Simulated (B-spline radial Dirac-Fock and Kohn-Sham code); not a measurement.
Z = 101 (mendelevium), transition energy 103 keV. These are calculated numbers from a B-spline atomic structure program; the model is a Dirac-Hartree-Slater potential of the neutral atom with a Latter tail (no hole, which puts coefficients of high multipoles low close above an edge), finite nucleus with surface currents. The K shell is not open to conversion at this energy. Subshells that would emit electrons below 1 keV are left out.

Problem. A pure transition shows α(L) = 18.5, L1/L2 = 0.0638 and L1/L3 = 0.113. What is its multipolarity?
A. E3
B. E2
C. E1
D. M2
E. M1
F. E4
G. M3
H. M4

Solution. B. For comparison, α(L), L1/L2, L1/L3 are E1 0.113, 1.24, 1.62; E3 403, 0.0520, 0.112; E4 4860, 0.0448, 0.101; M1 8.18, 6.85, 268; M2 111, 8.93, 3.71; M3 1790, 7.65, 0.505; M4 25100, 6.43, 0.182.
